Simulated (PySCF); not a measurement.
PySCF was given this input:
```python
from pyscf import gto, scf

mol = gto.M(
    atom='''
F     1.396600   -0.293400   -1.026600
C     0.764800   -0.070200    0.119500
F     1.255500    1.039000    0.659300
F     1.016600   -1.082600    0.940700
C    -0.764800    0.070200   -0.119500
F    -1.016700    1.082700   -0.940600
F    -1.255500   -1.039000   -0.659400
F    -1.396600    0.293300    1.026600
''',
    basis='3-21g',
    charge=0,
    spin=2,
    verbose=3,
)

mf = scf.UHF(mol)
mf.kernel()
```

Problem. What number of basis functions does HF/3-21G (PySCF) give?

Solution. 72

Problem. What nuclear repulsion energy does HF/3-21G give?

Solution. 462.2096 Eh

Problem. What Mulliken (on the basis functions themselves) charges in atom order does HF/3-21G give?

Solution. F1 -0.33, C2 0.94, F3 -0.33, F4 -0.29, C5 0.94, F6 -0.29, F7 -0.33, F8 -0.33

Problem. Predict the dipole moment from HF/3-21G.

Solution. 0.00 D

Problem. What spin-up HOMO energy does HF/3-21G give for this triplet?

Solution. -3.06 eV

Problem. Give the <S^2> at the level HF/3-21G.

Solution. 2.016

The input sets a triplet (`spin=2`), an excited state of C2F6, whose ground state is a closed-shell singlet. The values belong to the triplet on which the SCF converged, which isn't shown to be the lowest one. Its spin-up HOMO lies above the empty spin-down LUMO, which fits a state above the singlet: flipping that electron's spin leads back to the closed shell.
